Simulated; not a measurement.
The numbers below are computed, except where a source is named.
All-electron atom: Ac II in [Rn] 7s2.

Code: a radial shooting solver on a logarithmic mesh with Libxc functionals. Model: non-relativistic Kohn-Sham, exchange-only PBE, spin-polarised, spherical densities, point nucleus; relativity is left out, which matters for an element this heavy.

Energy parts (hartree):
| part | energy |
|---|---|
| total | -23720.4014 |
| kinetic | 23720.4014 |
| electron-nucleus | -56269.8665 |
| Hartree | 9235.6779 |
| exchange | -406.6142 |

Orbitals (lengths in bohr, moments of r in powers of bohr; r(max) is where P^2 peaks; r(90%) holds 90 % of the orbital's charge):
| orbital | occ. | eigenvalue (hartree) | r(90%) | <r^4> | r(max) |
|---|---|---|---|---|---|
| 1s | 2 | -3445.535 | 0.0302 | 3.748e-07 | 0.01128 |
| 2s | 2 | -593.1517 | 0.109 | 0.00005901 | 0.06111 |
| 2p | 6 | -573.1409 | 0.0969 | 0.00003665 | 0.04731 |
| 3s | 2 | -147.6118 | 0.259 | 0.001921 | 0.1656 |
| 3p | 6 | -137.9047 | 0.251 | 0.001673 | 0.1552 |
| 3d | 10 | -119.7751 | 0.226 | 0.001078 | 0.1212 |
| 4s | 2 | -36.42743 | 0.544 | 0.03838 | 0.3629 |
| 4p | 6 | -32.01209 | 0.551 | 0.03987 | 0.3600 |
| 4d | 10 | -23.80218 | 0.562 | 0.04258 | 0.3482 |
| 4f | 14 | -12.49269 | 0.577 | 0.04729 | 0.2985 |
| 5s | 2 | -7.94880 | 1.13 | 0.7247 | 0.7576 |
| 5p | 6 | -6.29699 | 1.20 | 0.9004 | 0.7844 |
| 5d | 10 | -3.45090 | 1.39 | 1.600 | 0.8546 |
| 6s | 2 | -1.42043 | 2.54 | 18.26 | 1.642 |
| 6p | 6 | -0.96531 | 2.89 | 30.41 | 1.805 |
| 7s | 2 | -0.28572 | 6.29 | 673.8 | 3.945 |

The highest occupied level is 7s at -7.775 eV. The density falls to 0.001 e/bohr^3 at r = 5.41 bohr. Virial ratio -V/T = 2.00000. The electron density at the nucleus is 5.083e+05 e/bohr^3. Summed over all electrons, <r^2> = 99.80 bohr^2, which gives a Langevin (diamagnetic) susceptibility term of -79 x 10^-6 cm^3/mol.

Timing: the run behind this took 0.45 s (wall time) on one thread (processor not recorded).
